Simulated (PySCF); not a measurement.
**Working out the excitation energy of Po**

Po [Xe] 4f14 5d10 6s2 6p4 (3P) → Po [Xe] 4f14 5d10 6s1 6p4 7s1 (5P). Computed with PySCF 2.14 in aug-cc-pVTZ-PP with ECP60MDF (6s5p4d2f, 55 functions), with a scalar-relativistic core potential. Frozen: 5s2 5p6 5d10. Energies in hartree (1 hartree = 27.21139 eV):

```csv
part,Po (lower),Po (upper)
UHF,-236.726160,-236.156393
CCSD correlation,-0.088845,-0.113184
(T),-0.002646,-0.024429
```

**Question.** What does Hartree-Fock give?

**Answer.** (-236.156393) − (-236.726160) = 0.569767 hartree = 15.504 eV.

**Question.** What do CCSD and CCSD(T) give?

**Answer.** The CCSD correlation energies differ by -0.024339 hartree = -0.662 eV and the triples by -0.021783 hartree = -0.593 eV, so CCSD gives 14.842 eV and CCSD(T) 14.249 eV.

The upper state lies above the first ionisation limit, where it may autoionise and the basis confines it. A Rydberg-like electron needs more diffuse functions than a valence basis has.

The coupled-cluster amplitudes are large, so a single reference is strained.
